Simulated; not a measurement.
B I, 5 electrons, occupied as [He] 2s2 2p1. Calculated with a radial shooting solver on a logarithmic mesh with Libxc functionals: scalar-relativistic Kohn-Sham, PBE, spin-polarised, spherical densities, finite nucleus; open shells are filled with parallel spins first; Fermi nuclear charge, rms radius 2.406 fm.

Normalised radial functions P(r) = r R(r), r in bohr:

```
   r/bohr * 2s up, o 2p up, + 2p down (the largest magnitude, 0.735, reaches the edge; | marks zero, & curves that meet)
  0.01388                             & *
  0.01723                             &  *
  0.02139                             &  *
  0.02654                             &   *
  0.03294                             &    *
  0.04089                             &     *
  0.05074                             &      *
  0.06298                             &       *
  0.07816                             |&       *
  0.09701                             |&        *
   0.1204                             |&         *
   0.1494                             | &        *
   0.1855                             |  &       *
   0.2302                             |   &     *
   0.2857                             |    &   *
   0.3545                             |     *&
     0.44                             |*       +o
   0.5461                         *   |           &
   0.6778                  *          |              &
   0.8412            *                |                 &
    1.052      *                      |                   +o
    1.306   *                         |                     +o
    1.621  *                          |                      &
    2.012    *                        |                     &
    2.497         *                   |                  +o
    3.099               *             |               &
    3.846                     *       |          o+
    4.773                         *   |      o+
    5.924                           * |   o+
    7.352                            *| o+
    9.125                             *&
```

2s up: eigenvalue -9.907 eV, 1 radial node at r = 0.461 bohr, <r> = 1.94 bohr, 90 % of the charge inside 3.09 bohr. 2p up: eigenvalue -4.019 eV, 0 radial nodes, <r> = 2.25 bohr, 90 % of the charge inside 3.87 bohr. 2p down (empty): eigenvalue -2.944 eV, 0 radial nodes, <r> = 2.37 bohr, 90 % of the charge inside 4.12 bohr.

Run time: the run behind this took 0.11 s of wall time on one thread of Arm Neoverse N1. The host was shared with other jobs.
